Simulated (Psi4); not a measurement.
CH, charge +1, singlet, at a GFN2-xTB geometry (a state made from the parent by changing its charge); Psi4 with PBE0/def2-TZVP.

Psi4 was given this input:
```
memory 2 GB

molecule mol {
1 1
  C    -0.000000   -0.000000   -0.171477
  H     0.000000    0.000000    1.028862
}

set basis def2-tzvp
set reference rks

energy('pbe0')
print_variables()
```

Output, abridged:

```
   => Loading Basis Set <=

    Name: DEF2-TZVP
    Role: ORBITAL
    Keyword: BASIS

         ---------------------------------------------------------
                                   SCF
               by Justin Turney, Rob Parrish, Andy Simmonett
                          and Daniel G. A. Smith
                              RKS Reference
         ---------------------------------------------------------

  ==> Geometry <==

    Molecular point group: c2v
    Full point group: C_inf_v

    Geometry (in Angstrom), charge = 1, multiplicity = 1:

       Center              X                  Y                   Z               Mass
    ------------   -----------------  -----------------  -----------------  -----------------
         C            0.000000000000     0.000000000000    -0.093000304691    12.000000000000
         H            0.000000000000     0.000000000000     1.107338695309     1.007825032230

  Running in c2v symmetry.

  Rotational constants: A = ************  B =     12.58424  C =     12.58424 [cm^-1]
  Rotational constants: A = ************  B = 377265.99785  C = 377265.99785 [MHz]
  Nuclear repulsion =    2.645138801638537

  Charge       = 1
  Multiplicity = 1
  Electrons    = 6
  Nalpha       = 3
  Nbeta        = 3

  ==> Algorithm <==

  SCF Algorithm Type is DF.
  DIIS enabled.
  MOM disabled.
  Fractional occupation disabled.
  Guess Type is SAD.
  Energy threshold   = 1.00e-06
  Density threshold  = 1.00e-06
  Integral threshold = 1.00e-12

  ==> Primary Basis <==

  Basis Set: DEF2-TZVP
    Blend: DEF2-TZVP
    Number of shells: 15
    Number of basis functions: 37
    Number of Cartesian functions: 42
    Spherical Harmonics?: true
    Max angular momentum: 3

  ==> DFT Potential <==

   => LibXC <=

    Version 7.1.2
    S. Lehtola, C. Steigemann, M. J. T. Oliveira, and M. A. L. Marques,  SoftwareX 7, 1–5 (2018) (10.1016/j.softx.2017.11.002)

   => Composite Functional: PBE0 <=

    PBE0 Hyb-GGA Exchange-Correlation Functional

    C. Adamo and V. Barone,  J. Chem. Phys. 110, 6158 (1999) (10.1063/1.478522)
    M. Ernzerhof and G. E. Scuseria,  J. Chem. Phys. 110, 5029 (1999) (10.1063/1.478401)

    Deriv               =              1
    GGA                 =           TRUE
    Meta                =          FALSE

    Exchange Hybrid     =           TRUE
    MP2 Hybrid          =          FALSE

   => Exchange Functionals <=

    0.7500   Perdew, Burke & Ernzerhof

   => Exact (HF) Exchange <=

    0.2500               HF
[...]
   @DF-RKS iter   2:   -38.03021336389852   -1.20684e-02   3.08249e-03 ADIIS/DIIS
   @DF-RKS iter   3:   -38.03272316221386   -2.50980e-03   3.27914e-04 ADIIS/DIIS
   @DF-RKS iter   4:   -38.03275454876466   -3.13866e-05   4.37946e-05 DIIS
   @DF-RKS iter   5:   -38.03275515214499   -6.03380e-07   2.24350e-06 DIIS
   @DF-RKS iter   6:   -38.03275515377720   -1.63222e-09   4.36368e-08 DIIS
  Energy and wave function converged.

  ==> Post-Iterations <==

   Electrons on quadrature grid:
      Ntotal   =    6.0000000464 ; deviation = 4.641e-08

    Orbital Energies [Eh]
    ---------------------

    Doubly Occupied:

[...]
    Virtual:

[...]
      18A1    20.853742

    Final Occupation by Irrep:
             A1    A2    B1    B2
    DOCC [     3,    0,    0,    0 ]
    NA   [     3,    0,    0,    0 ]
    NB   [     3,    0,    0,    0 ]

  @DF-RKS Final Energy:   -38.03275515377720

   => Energetics <=

    Nuclear Repulsion Energy =              2.6451388016385371
    One-Electron Energy =                 -53.2812344554170068
    Two-Electron Energy =                  16.5442926816162164
    DFT Exchange-Correlation Energy =      -3.9409521816149486
    Empirical Dispersion Energy =           0.0000000000000000
    VV10 Nonlocal Energy =                  0.0000000000000000
    Total Energy =                        -38.0327551537772024

Computation Completed

Properties will be evaluated at   0.000000,   0.000000,   0.000000 [a0]

Properties computed using the SCF density matrix

 Multipole Moments:

 ------------------------------------------------------------------------------------
     Multipole            Electronic (a.u.)      Nuclear  (a.u.)        Total (a.u.)
 ------------------------------------------------------------------------------------

 L = 1.  Multiply by 2.5417464519 to convert [e a0] to [Debye]
 Dipole X            :          0.0000000            0.0000000            0.0000000
 Dipole Y            :          0.0000000            0.0000000            0.0000000
 Dipole Z            :         -0.3231898            1.0380962            0.7149064
 Magnitude           :                                                    0.7149064

 ------------------------------------------------------------------------------------

  Variable Map:
  ----------------------------------------------------------------------------
[...]
  Array Variable Map:
  ----------------------------------------------------------------------------
[...]
[...]
```
